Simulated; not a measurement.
A set of 12 reactions (ligand exchange), with CCSD(T)/CBS values in kJ/mol:

```
                                                                          reaction      ΔE
                                       `NB(S)O[SiH3]` + H₂S → `[SiH3]OB(S)S` + NH₃    34.9
                                                `N[Si]Cl` + HBr → `Cl[Si]Br` + NH₃   -14.4
               `[CH3][Al]([SiH3])[SiH3]` + `C=N` → `C=[N][Al]([SiH3])[SiH3]` + CH₄   -92.9
                    `C[CH]([AlH2])[GeH3]` + `C=N` → `C=[N][GeH3]` + `C[CH2][AlH2]`     0.8
`[OH][Ti]([F])([F])[Br]` + `O=C/C=C\O` → `[OH][Ti-]1([F])([F])[O]C=CC=[O+]1` + HBr   -21.1
                 `[CH3][Sn]([F])([F])[SH]` + HCl → `[CH3][Sn]([F])([F])[Cl]` + H₂S   -23.8
                         `[OH][Ga]([OH])[Br]` + H₂Se → `[OH][Ga]([OH])[SeH]` + HBr    22.3
             `BN(C=C)[SiH2][SiH3]` + `O[SiH2]S` → `O[SiH2]S[SiH2][SiH3]` + `BNC=C`   -32.2
                                 `[SH][AlH][Br]` + `NCF` → `FC[NH][AlH][SH]` + HBr    80.5
           `[SiH3][GeH2][SiH3]` + `OC(O)(O)F` → `OC(O)(F)O[SiH3]` + `[SiH3][GeH3]`   -62.6
                           `CN[SiH]([SiH3])Cl` + H–F → `F[SiH]([SiH3])Cl` + CH₃NH₂   -66.0
                               `BC(C)CO` + `CN[SiH2]Cl` → `BN(C)[SiH2]Cl` + `CCCO`  -138.2
```

Gas-phase electronic energies from the program, PBE0-D4/def2-TZVP geometries. CBS: MP2 limit from def2 TZ/QZ plus the TZ coupled-cluster correction, frozen cores. This one scheme is used for every species. Functionals use def2-TZVPP. B3LYP here is the variant with VWN-RPA as its local correlation; programs differ in this. Elements past krypton have def2 core potentials. For Br, Ga, Ge, Se, Sn, Ti outer-core shells are correlated without core-valence functions, which leaves a few kJ/mol of doubt a bond. Scalar relativity is left out up to krypton. Each species was taken in one conformer, which may not be the lowest. Close contacts that the SMILES don't draw, and that count in the energies: O···B 1.76 Å in `BC(C)CO`.

Task: Give the mean, mean absolute and largest difference (level minus CCSD(T)/CBS, kJ/mol) for: PBE-D4, r2SCAN-D4, B3LYP-D4, ωB97M-V, PBE, r2SCAN, PBE0, HF/def2-TZVPP, MP2/def2-TZVPP, CCSD/def2-TZVPP, CCSD(T)/def2-TZVPP, MP2/def2-QZVPP, HF/CBS(def2), MP2/CBS(def2). (Best estimate.)

Result: the program gave:
```json
{"level": "PBE-D4", "mean": "1.9", "mean absolute": "7.9", "largest": "22.0"}
{"level": "r2SCAN-D4", "mean": "-1.0", "mean absolute": "4.7", "largest": "10.0"}
{"level": "B3LYP-D4", "mean": "-2.3", "mean absolute": "4.0", "largest": "-10.7"}
{"level": "ωB97M-V", "mean": "0.4", "mean absolute": "3.3", "largest": "6.5"}
{"level": "PBE", "mean": "1.6", "mean absolute": "8.9", "largest": "29.0"}
{"level": "r2SCAN", "mean": "-1.0", "mean absolute": "5.3", "largest": "12.4"}
{"level": "PBE0", "mean": "2.1", "mean absolute": "6.7", "largest": "21.9"}
{"level": "HF/def2-TZVPP", "mean": "-6.2", "mean absolute": "14.3", "largest": "-25.1"}
{"level": "MP2/def2-TZVPP", "mean": "1.4", "mean absolute": "4.0", "largest": "17.4"}
{"level": "CCSD/def2-TZVPP", "mean": "0.0", "mean absolute": "3.5", "largest": "7.2"}
{"level": "CCSD(T)/def2-TZVPP", "mean": "0.6", "mean absolute": "2.1", "largest": "5.3"}
{"level": "MP2/def2-QZVPP", "mean": "0.8", "mean absolute": "3.3", "largest": "17.1"}
{"level": "HF/CBS(def2)", "mean": "-6.8", "mean absolute": "14.9", "largest": "-26.9"}
{"level": "MP2/CBS(def2)", "mean": "0.8", "mean absolute": "3.7", "largest": "16.7"}
```

The largest T1 diagnostic in the set is 0.023, for `[OH][Ti-]1([F])([F])[O]C=CC=[O+]1` (customary mark 0.02).

CCSD(T)/CBS is a level of theory with its own doubt, and the functionals carry their triple-zeta basis error, so these figures describe this set and don't rank the functionals.

Wall-clock times of runs on species here (2 to 16 atoms): PBE-D4/def2-TZVPP single point (42 runs), 0.2 to 13 s each on 2 to 4 threads, plus one NVIDIA H100 GPU for 3 of the runs; r2SCAN-D4/def2-TZVPP single point (42 runs), 0.45 to 12 s each on 2 to 4 threads, plus one NVIDIA H100 GPU for 3 of the runs; B97M-V/def2-TZVPP single point (36 runs), 0.45 to 23 s each on 2 to 4 threads, plus one NVIDIA H100 GPU for 3 of the runs; CCSD(T)/def2-QZVPP single point (10 runs), 0.75 s to 6.5 min each on 2 to 4 threads; PBE0-D4/def2-TZVP relaxation (42 runs), 0.6 s to 7.6 min each on 2 to 4 threads, plus one NVIDIA H100 GPU for 7 of the runs; PBE0-D4/def2-TZVP vibrational analysis (35 runs), 1.2 s to 6.6 min each on 2 to 4 threads, plus one NVIDIA H100 GPU for 5 of the runs. They ran on various AMD EPYC, Arm Neoverse and Intel Xeon processors (where recorded). Some hosts and some GPUs were shared, so the times are rough. The program was a development build.
